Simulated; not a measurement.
Values are calculated unless marked as measured or tabulated.
Am78+, 17 electrons, occupied as [Ne] 3s2 3p5 (the NIST ground configuration). Level of theory: scalar-relativistic Kohn-Sham, PBEsol, spin-polarised, spherical densities, finite nucleus; open shells are filled with parallel spins first (spin-orbit coupling, left out, can overturn this in heavy ions); Fermi nuclear charge, rms radius 5.9048 fm (a radial shooting solver on a logarithmic mesh with Libxc functionals).

Unscreened Slater integrals over Kohn-Sham orbitals (eV). They are taken over the spin-up orbitals. Empty in this configuration: 3d.

\begin{tabular}{lr}
integral & value \\ \hline
F0(3p,3p) & 181.05 \\
F2(3p,3p) & 89.851 \\
F0(3p,3s) & 182.10 \\
G1(3p,3s) & 118.35 \\
F0(3p,2p) & 240.02 \\
F2(3p,2p) & 62.374 \\
G0(3p,2p) & 25.404 \\
G2(3p,2p) & 28.107 \\
F0(3p,3d) & 189.06 \\
F2(3p,3d) & 90.479 \\
G1(3p,3d) & 95.184 \\
G3(3p,3d) & 64.254 \\
F0(3s,3s) & 183.62 \\
F0(3s,2p) & 239.29 \\
G1(3s,2p) & 25.748 \\
F0(3s,3d) & 190.86 \\
G2(3s,3d) & 78.361 \\
F0(2p,2p) & 488.74 \\
F2(2p,2p) & 229.35 \\
F0(2p,3d) & 256.46 \\
F2(2p,3d) & 79.175 \\
G1(2p,3d) & 75.634 \\
G3(2p,3d) & 43.565 \\
F0(3d,3d) & 203.56 \\
F2(3d,3d) & 105.72 \\
F4(3d,3d) & 68.525 \\
\end{tabular}

Derived for the open shells (J is the average intra-shell exchange parameter used in DFT+U). 3p: J = F2/5 = 17.97 eV.

Cost: the run behind this took 0.12 s on one thread (processor not recorded).
